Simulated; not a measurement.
A set of 12 reactions (redistribution), with CCSD(T)/CBS values in kJ/mol:

| reaction | ΔE |
| --- | --- |
| `C[O][Ge][S]C` + `[F][In]([Cl])[Cl]` → `C[O][Ge][F]` + `C[S][In]([Cl])[Cl]` | -75.8 |
| `O[SiH](O)O[SiH](F)F` + `NB(O)Cl` → `O[SiH](O)O[SiH](O)F` + `NB(F)Cl` | 27.8 |
| `[SiH3]OB(Cl)Br` + `C[CH2][Sn][OH]` → `OB(Cl)O[SiH3]` + `C[CH2][Sn][Br]` | -142.7 |
| `B[NH][GeH]([CH3])[F]` + `FC[SiH2][SiH3]` → `[CH3][GeH]([F])[CH2]F` + `BN[SiH2][SiH3]` | -9.3 |
| `NB(Cl)[O][GeH3]` + `[CH3][Ge]([OH])([OH])[SiH3]` → `[CH3][Ge]([OH])([OH])[GeH3]` + `NB(Cl)O[SiH3]` | -77.6 |
| `Cl[SiH2][SiH2][GeH3]` + `O[SiH](F)[AlH2]` → `F[SiH]([AlH2])[GeH3]` + `O[SiH2][SiH2]Cl` | 36.1 |
| `S[SiH2][SeH]` + `O[SiH2][SnH2][Cl]` → `O[SiH2][SiH2][SeH]` + `[SH][SnH2][Cl]` | 22.3 |
| `C[NH][AlH][O][SiH3]` + `NB(N)O[SiH3]` → `C[NH][AlH][NH2]` + `NB(O[SiH3])O[SiH3]` | 40.6 |
| `OC[O][SnH3]` + `[CH3][GaH][Se]C` → `C[Se][SnH3]` + `[CH3][GaH][O]CO` | -31.6 |
| `OCSP` + `BO[SiH2]C` → `C[SiH2]OP` + `BSCO` | 57.4 |
| `C[CH2][AlH][OH]` + `CCB(Cl)Cl` → `C[CH2][AlH][CH2]C` + `OB(Cl)Cl` | 42.0 |
| `[OH][InH][F]` + `BCOC#N` → `N#C[O][InH][F]` + `BCO` | -17.3 |

Computed with an electronic-structure code on PBE0-D4/def2-TZVP structures; ΔE is electronic, products minus reactants. CBS: MP2 limit from def2 TZ/QZ plus the TZ coupled-cluster correction, frozen cores. This one scheme is used for every species. DFT in def2-TZVPP. B3LYP here is the variant with VWN-RPA as its local correlation; programs differ in this. def2 core potentials past Kr. For Br, Ga, Ge, In, Se, Sn outer-core shells are correlated without core-valence functions, which leaves a few kJ/mol of doubt a bond. Scalar relativity is left out up to krypton. One conformer a species, not always the lowest. Close contacts that the SMILES don't draw, and that count in the energies: O···Ga 2.20 Å in `[CH3][GaH][O]CO`; O···B 1.68 Å in `BCO`.

Task: Give the mean, mean absolute and largest difference (level minus CCSD(T)/CBS, kJ/mol) for: PBE-D4, r2SCAN-D4, ωB97X-V, ωB97M-V, PBE, r2SCAN, B3LYP, CCSD(T)/def2-TZVPP, HF/def2-QZVPP, MP2/def2-QZVPP, SCS-MP2/def2-QZVPP, HF/CBS(def2), MP2/CBS(def2), CCSD/CBS(def2). (Best estimate.)

Result: The calculation gave: 
```json
{"level": "PBE-D4", "mean": "-0.7", "mean absolute": "5.0", "largest": "-11.0"}
{"level": "r2SCAN-D4", "mean": "-1.6", "mean absolute": "2.3", "largest": "-8.7"}
{"level": "ωB97X-V", "mean": "-1.2", "mean absolute": "2.2", "largest": "5.6"}
{"level": "ωB97M-V", "mean": "-2.1", "mean absolute": "2.7", "largest": "-5.1"}
{"level": "PBE", "mean": "-0.6", "mean absolute": "4.7", "largest": "-10.3"}
{"level": "r2SCAN", "mean": "-1.6", "mean absolute": "2.3", "largest": "-8.7"}
{"level": "B3LYP", "mean": "-1.1", "mean absolute": "3.4", "largest": "-9.7"}
{"level": "CCSD(T)/def2-TZVPP", "mean": "-0.8", "mean absolute": "2.3", "largest": "-5.1"}
{"level": "HF/def2-QZVPP", "mean": "-2.4", "mean absolute": "7.5", "largest": "-39.6"}
{"level": "MP2/def2-QZVPP", "mean": "0.4", "mean absolute": "2.6", "largest": "4.3"}
{"level": "SCS-MP2/def2-QZVPP", "mean": "0.3", "mean absolute": "1.4", "largest": "-3.7"}
{"level": "HF/CBS(def2)", "mean": "-2.4", "mean absolute": "7.6", "largest": "-39.5"}
{"level": "MP2/CBS(def2)", "mean": "0.7", "mean absolute": "2.7", "largest": "5.3"}
{"level": "CCSD/CBS(def2)", "mean": "-0.4", "mean absolute": "1.6", "largest": "-6.7"}
```

The largest T1 diagnostic in the set is 0.017, for `N#C[O][InH][F]` (customary mark 0.02).

CCSD(T)/CBS is a level of theory with its own doubt, and the functionals carry their triple-zeta basis error, so these figures describe this set and don't rank the functionals.

Wall-clock times of runs on species here (4 to 16 atoms): PBE-D4/def2-TZVPP single point (48 runs), 1.1 to 16 s each on 2 to 4 threads, plus one NVIDIA H100 GPU for 5 of the runs; r2SCAN-D4/def2-TZVPP single point (48 runs), 2 to 12 s each on 2 to 4 threads, plus one NVIDIA H100 GPU for 5 of the runs; B97M-V/def2-TZVPP single point (35 runs), 3.6 to 19 s each on 2 to 4 threads, plus one NVIDIA H100 GPU for one of the runs; CCSD(T)/def2-QZVPP single point (5 runs), 6 s to 4 min each on one NVIDIA H100 GPU, with 2 threads; PBE0-D4/def2-TZVP relaxation (48 runs), 9 s to 1.9 min each on 2 to 4 threads, plus one NVIDIA H100 GPU for 6 of the runs; PBE0-D4/def2-TZVP vibrational analysis (35 runs), 41 s to 5 min each on 2 to 4 threads, plus one NVIDIA H100 GPU for 2 of the runs. They ran on various AMD EPYC, Arm Neoverse and Intel Xeon processors (where recorded). Some hosts and some GPUs were shared with other jobs. The program was a development build.
